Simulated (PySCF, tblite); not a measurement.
Isomers of C6H7P, one GFN2-xTB conformer each. Single-point energies are computed at PBE0/pcSseg-1 (PySCF, gas phase, no added dispersion term), electronic only.

**Question.** Rank them by PBE0/pcSseg-1 energy, lowest first (kcal/mol).
A. `[CH:1]#[C:2][CH2:3]/[P:4]=[CH:5]/[CH:6]=[CH2:7]` with C2–C3–P4–C5 -46°, P4–C5–C6–C7 -179°
B. `[P:1]#[C:2][C:3]1=[CH:4][CH2:5][CH2:6][CH2:7]1` with C3–C4–C5–C6 13°, C4–C5–C6–C7 -20°, C5–C6–C7–C3 20°, C2–C3–C7–C6 168°
C. `[CH:1]#[C:2][P:3]([C:4]#[CH:5])[CH2:6][CH3:7]` with C2–P3–C6–C7 73°
D. `[PH2:1][c:2]1[cH:3][cH:4][cH:5][cH:6][cH:7]1` with H–P1–C2–C3 138° and 45°
E. `Cc1ccccp1`

**Answer.** E (0.0), D (2.1), B (31.3), A (74.3), C (88.8).

As drawn, the lowest has an aromatic ring, which the highest lacks; the highest has a C≡C bond, which the lowest lacks. Neighbours under 2.5 kcal/mol apart (Cc1ccccp1 and Pc1ccccc1) can change places with a better method, another conformer or zero-point energy. GFN2-xTB itself gives, in the same order: 4.3, 0.0, 25.3, 71.3, 83.0. GFN2-xTB puts Pc1ccccc1 lowest instead; measured from each level's own lowest isomer, the values differ by up to 6.0 kcal/mol (P#CC1=CCCC1: 25.3 against 31.3).

**Question.** Which frontier levels, dipoles and rotational constants go with these structures?

**Answer.** 
```json
{"SMILES": "Cc1ccccp1", "HOMO (eV, PBE0/pcSseg-1)": "-6.98", "LUMO (eV)": "-1.37", "dipole (D)": "1.63", "A, B, C (MHz)": "3643, 2337, 1437"}
{"SMILES": "Pc1ccccc1", "HOMO (eV, PBE0/pcSseg-1)": "-6.74", "LUMO (eV)": "-0.44", "dipole (D)": "1.09", "A, B, C (MHz)": "5541, 1536, 1213"}
{"SMILES": "P#CC1=CCCC1", "HOMO (eV, PBE0/pcSseg-1)": "-6.56", "LUMO (eV)": "-1.77", "dipole (D)": "2.27", "A, B, C (MHz)": "7296, 1097, 974.5"}
{"SMILES": "C#CC/P=C/C=C", "HOMO (eV, PBE0/pcSseg-1)": "-6.60", "LUMO (eV)": "-2.11", "dipole (D)": "0.96", "A, B, C (MHz)": "3546, 1297, 985.2"}
{"SMILES": "C#CP(C#C)CC", "HOMO (eV, PBE0/pcSseg-1)": "-7.02", "LUMO (eV)": "-0.43", "dipole (D)": "1.34", "A, B, C (MHz)": "2648, 1828, 1240"}
```

**Question.** What happens when harmonic zero-point energies from GFN2-xTB frequencies are added?

**Answer.** 
| SMILES | ZPE (kcal/mol) | electronic (kcal/mol) | with ZPE (kcal/mol) |
| --- | --- | --- | --- |
| Cc1ccccp1 | 68.3 | 0.0 | 0.5 |
| Pc1ccccc1 | 65.8 | 2.1 | 0.0 |
| P#CC1=CCCC1 | 69.4 | 31.3 | 32.9 |
| C#CC/P=C/C=C | 64.9 | 74.3 | 71.4 |
| C#CP(C#C)CC | 64.5 | 88.8 | 85.4 |

The zero-point energies span 4.9 kcal/mol. Pc1ccccc1 becomes the lowest.

**Question.** As an exercise, what shares would exp(−E/RT) give at 500 K from these electronic energies alone (no entropy, no degeneracies)?

**Answer.** RT = 0.994 kcal/mol: Cc1ccccp1 88.9 %, Pc1ccccc1 11.1 %, P#CC1=CCCC1 under 0.1 %, C#CC/P=C/C=C under 0.1 %, C#CP(C#C)CC under 0.1 %.

Wall-clock times with 14 atoms in the input, where recorded: PBE0/pcSseg-1 NMR shielding in PySCF (5 runs), 13 to 32 s each. They ran on one thread of Arm Neoverse N1 or Arm Neoverse V2 (where recorded). Some hosts were shared with other jobs, which can slow a run.
